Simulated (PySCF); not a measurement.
**C5H9BCl2S: core ionisation energies**

Species: C₅H₉BCl₂S.
Geometry (PBE0-D3(BJ)/def2-SVP, Å), atoms numbered from 1 in this order:
```xyz
18
C5H9BCl2S angstrom
Cl     5.4989    1.3659    0.9043
B      4.9007    0.2166   -0.2704
Cl     6.0622   -0.7479   -1.1527
C      3.3605    0.0358   -0.5241
C      2.4784    1.2333   -0.1815
C      0.9993    0.9832   -0.4560
C      0.4259   -0.1914    0.3300
C      1.1476   -1.4983    0.0454
S      2.9103   -1.4392    0.4757
H      3.2242   -0.2516   -1.5828
H      2.8187    2.1066   -0.7643
H      2.6262    1.4892    0.8806
H      0.4273    1.8952   -0.2218
H      0.8562    0.8005   -1.5369
H      0.4851    0.0201    1.4110
H     -0.6431   -0.3146    0.0853
H      1.0515   -1.7812   -1.0171
H      0.7366   -2.3249    0.6449
```

Method: PySCF, delta-SCF UKS SCAN, pcX-2 on the ionised atom, pcseg-1 elsewhere, spin-free X2C. Each binding energy is the total energy of the core-ionised species, with the hole localised on one atom, minus that of the ground state; both are solved self-consistently, so orbital relaxation is included.

Q: What binding energy does each computed site have?

A: 
| atom(s) | environment | level | binding energy (eV) | 2p1/2 (eV) | above the level's lowest (eV) | count |
| --- | --- | --- | --- | --- | --- | --- |
| Cl1/Cl3 | chlorine bonded to B | Cl 1s | 2829.00 | – | 0.00 | 2 |
| S9 | sulfide sulfur | S 1s | 2476.74 | – | 0.00 | 1 |
| C8 | sp3 carbon bound to sulfur | C 1s | 291.17 | – | +0.43 | 1 |
| C4 | sp3 carbon bound to sulfur | C 1s | 290.91 | – | +0.17 | 1 |
| C7 | ring CH2 carbon | C 1s | 290.78 | – | +0.04 | 1 |
| C6 | ring CH2 carbon | C 1s | 290.76 | – | +0.02 | 1 |
| C5 | ring CH2 carbon | C 1s | 290.74 | – | 0.00 | 1 |
| Cl1/Cl3 | chlorine bonded to B | Cl 2p3/2 | 206.40 | 208.06 | 0.00 | 2 |

Lowest listed C 1s: C5, bonded to 2 C and 2 H. Highest, 0.43 eV above it: C8, bonded to S, C and 2 H. The widest gap between neighbouring values is 0.26 eV, between 290.91 and 291.17 eV. Summing the Pauling electronegativity differences to the bonded atoms, each weighted by its formal bond order, gives -0.70 for the lowest site and -0.67 for the highest; no listed site has a larger sum than the highest. The smallest sum, -0.83, belongs to C4, 0.17 eV above the lowest. The values 290.74, 290.76 and 290.78 eV lie too close for their order to be trusted.

Q: Express the binding energy of C 1s of C7 in atomic units and per mole.

A: 290.78 eV = 10.6860 Eh = 28056 kJ/mol.

Q: What is the C 1s shift of C7 against C4?

A: 290.78 − 290.91 = -0.13 eV, or -13 kJ/mol.

One atom of each set of topologically equivalent atoms was ionised and stands for the set; in this conformer not all members are related by symmetry, and their own values weren't computed. Not every level is listed. Spin–orbit coupling isn't in the SCF: each 2p doublet comes from a relaxed spin-free hole plus a matrix of the shell (mean-field spin–orbit coupling and the ground-state 2p splitting), with 2p3/2 averaged over its two sublevels. 2p1/2 minus 2p3/2 (ligand field included): Cl 1.65 eV. No level of boron is listed. One conformer (not necessarily the lowest) at the PBE0-D3(BJ)/def2-SVP geometry, without solvent, vibrations or thermal averaging.

On an Arm Neoverse V1 with one thread, no GPU, shared host with 32 logical CPUs at a one-minute load of 12, this took 3.1 min of wall time and 0.73 GiB of memory at its peak.
